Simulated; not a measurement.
Results of a calculation; reference values are marked as such.
Co V, configuration [Ne] 3s2 3p4 3d5 4p2 (not the ground configuration). Level of theory: Dirac Kohn-Sham, HCTH/407, spin-unpolarised, spherical densities, point nucleus; open shells fill j = l - 1/2 first (a radial shooting solver on a logarithmic mesh with Libxc functionals).

Normalised radial functions P(r) = r R(r) (large component), r in bohr:

r	2p3/2	3p3/2	4p1/2
0.006798	0.0253	0.0101	0.0049
0.008852	0.0416	0.0166	0.0077
0.01143	0.0669	0.0267	0.0121
0.01489	0.1080	0.0431	0.0190
0.01923	0.1698	0.0677	0.0293
0.02504	0.2660	0.1059	0.0452
0.03235	0.4026	0.1599	0.0673
0.04212	0.6002	0.2373	0.0987
0.05441	0.8542	0.3350	0.1379
0.07085	1.1751	0.4539	0.1849
0.09153	1.5159	0.5700	0.2294
0.1192	1.8359	0.6542	0.2587
0.154	2.0272	0.6481	0.2490
0.2005	2.0078	0.4902	0.1749
0.259	1.7372	0.1567	0.0298
0.3372	1.2564	-0.3375	-0.1727
0.4356	0.7440	-0.8376	-0.3534
0.5626	0.3410	-1.1798	-0.4209
0.7326	0.1088	-1.2210	-0.2861
0.9464	0.0237	-0.9678	0.0395
1.232	0.0029	-0.5728	0.4512
1.592	0.0002	-0.2530	0.7421
2.073	0.0000	-0.0750	0.7845
2.677	0.0000	-0.0143	0.5701
3.486	0.0000	-0.0014	0.2825
4.504	0.0000	-0.0001	0.0887
5.864	0.0000	0.0000	0.0145

2p3/2: eigenvalue -860.99 eV, 0 radial nodes, <r> = 0.225 bohr, 90 % of the charge inside 0.369 bohr. 3p3/2: eigenvalue -147.58 eV, 1 radial node at r = 0.283 bohr, <r> = 0.765 bohr, 90 % of the charge inside 1.16 bohr. 4p1/2: eigenvalue -43.308 eV, 2 radial nodes at r = 0.270, 0.922 bohr, <r> = 2.07 bohr, 90 % of the charge inside 3.00 bohr.

Time and hardware: the run behind this needed 0.11 s on one thread (processor not recorded).
